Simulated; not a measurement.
Fr, 87 electrons, occupied as [Rn] 7s1 (the NIST ground configuration). Calculated with a radial shooting solver on a logarithmic mesh with Libxc functionals: Dirac Kohn-Sham, PBE, spin-unpolarised, spherical densities, finite nucleus; Fermi nuclear charge, rms radius 5.6951 fm. Some entries of the table are withheld. Estimate them.

orbital,occ.,eigenvalue (eV),<r> (bohr)
1s1/2,2,-101100.6,0.01481
2s1/2,2,-18478.08,0.06149
2p1/2,2,-17796.67,(1)
2p3/2,4,-14887.92,(2)
3s1/2,2,-4557.117,0.1599
3p1/2,2,-4245.213,0.1506
3p3/2,4,-3585.218,0.1679
3d3/2,4,-3076.727,0.1453
3d5/2,6,-2939.173,0.1505
4s1/2,2,-1102.156,0.3501
4p1/2,2,(3),0.3495
4p3/2,4,(4),0.3849
4d3/2,4,-572.0171,0.3850
4d5/2,6,-540.9490,0.3960
4f5/2,6,-247.2781,0.3944
4f7/2,8,-239.6592,0.4001
5s1/2,2,-220.4990,0.7509
5p1/2,2,-169.5830,(5)
5p3/2,4,-133.8324,(6)
5d3/2,4,-60.2166,1.017
5d5/2,6,-55.2539,1.049
6s1/2,2,-28.2167,1.768
6p1/2,2,-15.5568,(7)
6p3/2,4,-11.0094,(8)
7s1/2,1,-2.1702,(9)

Answer. 
(1) 2p1/2 <r> (bohr): 0.05011
(2) 2p3/2 <r> (bohr): 0.05967
(3) 4p1/2 eigenvalue (eV): -963.6358
(4) 4p3/2 eigenvalue (eV): -796.6848
(5) 5p1/2 <r> (bohr): 0.7894
(6) 5p3/2 <r> (bohr): 0.8719
(7) 6p1/2 <r> (bohr): 2.056
(8) 6p3/2 <r> (bohr): 2.353
(9) 7s1/2 <r> (bohr): 5.523

Run time: the calculation behind this took 0.24 s of wall time on one thread of Arm Neoverse N1. The host was shared, so the time is rough.
